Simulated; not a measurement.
Input for the program:
Input:
```yaml
crystal:
  periodic: [false, false, false]
  atoms:
    - {symbol: C, position_ang: [0.00000000, 0.00000000, 0.00000000]}
basis:
  gaussian:
    orbitals: cc-pVDZ
total_charge: 1
magnetization: {spin_polarized: true, initial_magnetization: 1}
correlation: {method: mp2, electrons: outside_noble_gas}
accuracy: high
```

What total energy does MP2/cc-pVDZ give?

-37.3308 Eh

What number of basis functions does MP2/cc-pVDZ give?

14

What MP2 correlation energy does MP2/cc-pVDZ give?

-0.0413 Eh

What SCF-reference <S^2> does MP2/cc-pVDZ give?

0.755
